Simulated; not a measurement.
Basis sets compared for Ga(NMe3)H3 (C₃H₁₂GaN). The state is a singlet with charge 0. Geometry PBE-D4/def2-SVP. The program on 4 threads of Arm Neoverse V2 on a shared host; times are rough, and most runs start from earlier orbitals.

```tsv
atom	x (Å)	y (Å)	z (Å)
C1	-0.180	1.509	-0.224
C2	-0.225	-0.620	-1.388
C3	-1.240	-0.415	0.807
Ga4	1.744	-0.502	0.854
N5	-0.148	0.043	-0.072
H6	-1.134	1.843	-0.693
H7	0.669	1.832	-0.856
H8	-0.077	1.985	0.769
H9	0.628	-0.296	-2.014
H10	-0.160	-1.716	-1.251
H11	-1.178	-0.371	-1.908
H12	-1.168	-1.511	0.942
H13	-1.139	0.066	1.799
H14	-2.235	-0.163	0.376
H15	1.571	0.291	2.225
H16	2.726	0.110	-0.243
H17	1.546	-2.084	0.877
```

Another isomer (singlet) lies 1.42 eV lower at PBE0-D4/def2-TZVP; other spin states weren't run for this one.

Binding counts from free atoms (C triplet, Ga doublet, N quartet, H doublet) in the same basis, without a counterpoise term.

```csv
level,functions,energy (Eh),HOMO (eV),LUMO (eV),binding per atom (eV),wall time
PBE-D4/def2-SVP,148,-2100.2196,-6.12,-0.19,3.60,1.5 s
PBE0-D4/def2-SVP,148,-2100.2966,-7.38,0.63,3.56,2 s
```

Question: Estimate the rows for PBE-D4/def2-TZVP (with forces), PBE0-D4/def2-TZVP.

Answer: 
```json
{"level": "PBE-D4/def2-TZVP (with forces)", "functions": "244", "energy (Eh)": "-2100.6599", "HOMO (eV)": "-6.22", "LUMO (eV)": "-0.46", "binding per atom (eV)": "3.57", "wall time": "3 s"}
{"level": "PBE0-D4/def2-TZVP", "functions": "244", "energy (Eh)": "-2100.7304", "HOMO (eV)": "-7.45", "LUMO (eV)": "0.34", "binding per atom (eV)": "3.53", "wall time": "4.5 s"}
```
